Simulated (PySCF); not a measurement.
C₂H₉FGeSi.
SMILES with atom numbers: `[CH3:1][SiH2:2][GeH2:3][CH2:4][F:5]` (hydrogens: H6, H7, H8 on C1; H9, H10 on Si2; H11, H12 on Ge3; H13, H14 on C4)

A GFN2-xTB structure with every atom displaced at random (by about 0.01 Å) was refined with PBE0-D3(BJ)/def2-SVP geometry optimisation, gas phase (PySCF 2.14.0). Values at the start:

```tsv
coordinate	start
C1–Si2	1.872 Å
C1–H6	1.080 Å
Si2–Ge3	2.343 Å
Si2–H9	1.475 Å
Ge3–C4	2.029 Å
Ge3–H11	1.524 Å
C4–F5	1.390 Å
C4–H13	1.119 Å
C4–H14	1.042 Å
C1–Si2–Ge3	108.6°
Si2–Ge3–C4	113.8°
Ge3–C4–F5	106.4°
C1–Si2–Ge3–C4	21°
Si2–Ge3–C4–F5	49°
```

Question: How do these coordinates change at the PBE0-D3(BJ)/def2-SVP level?

Answer: 
| coordinate | PBE0-D3(BJ)/def2-SVP (Å or °) | change |
| --- | --- | --- |
| C4–H14 | 1.102 | +0.060 |
| Ge3–C4 | 1.983 | -0.046 |
| Si2–Ge3 | 2.383 | +0.040 |
| Si2–H9 | 1.496 | +0.021 |
| C1–H6 | 1.100 | +0.020 |
| Ge3–H11 | 1.542 | +0.018 |
| C4–H13 | 1.103 | -0.016 |
| C1–Si2 | 1.884 | +0.012 |
| C4–F5 | 1.382 | -0.008 |
| Si2–Ge3–C4 | 105.1 | -8.7 |
| Ge3–C4–F5 | 108.9 | +2.5 |
| C1–Si2–Ge3 | 109.0 | +0.4 |
| C1–Si2–Ge3–C4 | 40 | +19 |
| Si2–Ge3–C4–F5 | 38 | -11 |

The energy falls by 6.8 kcal/mol over 14 energy and gradient evaluations, the largest force component goes from 0.0710 to 4.0e-04 Eh/bohr, and the atoms move by 0.278 Å rms after alignment. The bond that changes most is C4–H14 (sp3 C–F carbon to methylene hydrogen), which lengthens by 0.060 Å. Bonds longer at the end by more than 0.005 Å: 8 of 13; shorter: 4. Among the dihedrals that turn most is H12–Ge3–C4–H13, from 65° to 40°. Rotational constants go from 2783, 1747, 1194 to 2684, 1817, 1246 MHz.

The run used 137 basis functions and 80 SCF cycles in all.

PBE0-D3(BJ)/def2-SVP frequencies: not computed here. One conformer, not necessarily the lowest.

A run of the PBE0-D3(BJ)/def2-SVP geometry optimisation behind this (14 atoms in its input) needed 92 s of wall time on one thread of AMD EPYC 7R43, with a peak memory of 0.54 GiB. The host was shared with other jobs, which can slow a run.
